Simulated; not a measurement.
Ionisation of neutral mendelevium, [Rn] 5f13 7s2, to [Rn] 5f13 7s1 as the strength of local exchange is varied. Calculated with a radial shooting solver on a logarithmic mesh with Libxc functionals: Dirac Kohn-Sham, Slater X-alpha exchange (alpha = 2/3 is LDA exchange), no correlation, spin-unpolarised, spherical densities, point nucleus; open shells fill j = l - 1/2 first.

alpha  E(Md) (hartree)  exchange (hartree)  IE (eV)  -e of the level emptied (eV)  <r> of it (bohr)
0.595      -35771.1834           -484.7674    5.812                 3.114 (7s1/2)             3.934
0.597      -35772.8129           -486.4209    5.822                 3.123 (7s1/2)             3.932
0.667      -35829.8964           -544.3928    6.185                 3.447 (7s1/2)             3.854
0.788      -35928.8010           -645.0596    6.845                 4.045 (7s1/2)             3.726
0.824      -35958.2837           -675.1220    7.048                 4.232 (7s1/2)             3.689
0.915      -36032.9247           -751.3414    7.576                 4.720 (7s1/2)             3.601

NIST Atomic Spectra Database: 6.6 +/- 0.07 eV (semi-empirical). The Delta-SCF value meets it near alpha = 0.74. Spin polarisation and multiplet splitting are left out, so open shells lie too high by an amount that depends on their filling.

Beside tabulated values, note that spin-unpolarised runs miss the spin-polarisation part of the exchange energy of open shells.

Run times: 12 timed runs behind this took 0.23 to 0.47 s of wall time each (median 0.24 s), on one thread (processor not recorded).
